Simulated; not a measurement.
Reaction (formal exchange of groups at the Si–C bond): `B[SiH2]C(F)Cl` + `N[SiH](O)F` → `B[SiH2][SiH](N)F` + `OC(F)Cl`

Isolated molecules relaxed with PBE0-D4/def2-TZVP; ΔE leaves out vibrations. CCSD(T)/CBS is the MP2 limit (def2-TZVPP, def2-QZVPP) plus CCSD(T) − MP2 in def2-TZVPP, frozen cores. This one scheme is used for every species. Functionals use def2-TZVPP. B3LYP here is the variant with VWN-RPA as its local correlation; programs differ in this. One conformer a species, not always the lowest.

```csv
level,ΔE (eV)
B3LYP-D4,1.26
ωB97X-V,1.26
PBE0,1.11
SCS-MP2/def2-TZVPP,1.46
CCSD/def2-TZVPP,1.38
CCSD(T)/def2-TZVPP,1.34
MP2/def2-QZVPP,1.47
SCS-MP2/def2-QZVPP,1.49
```

(1) What does CCSD(T)/CBS give? (Best estimate.)

Largest T1 diagnostic among the species: 0.014.

Results:

(1) The calculation gave: +1.39 eV. The listed levels differ from it by -0.13, -0.13, -0.28, 0.07, -0.01, -0.05, 0.08, 0.10 eV.

From PBE to PBE0 (25 % exact exchange), in def2-TZVPP and without D4, ΔE moves by +0.11 eV. In def2-TZVPP, CCSD(T) changes the Hartree–Fock value by −0.17 eV (the triples alone add −0.05 eV) and MP2 changes it by −0.07 eV.

CCSD(T)/CBS has its own doubt, a few kJ/mol and more with outer-core shells, so smaller differences from it don't rank the levels.

Wall-clock times of runs on species here (6 to 12 atoms): PBE0-D4/def2-TZVPP single point (4 runs), 1.7 to 5.5 s each on 2 to 4 threads; CCSD(T)/def2-TZVPP single point (4 runs), 3.2 s to 3.7 min each on 2 to 4 threads, plus one NVIDIA H100 GPU for one of the runs. They ran on various AMD EPYC, Arm Neoverse and Intel Xeon processors. The hosts and some GPUs were shared, and the program was a development build.
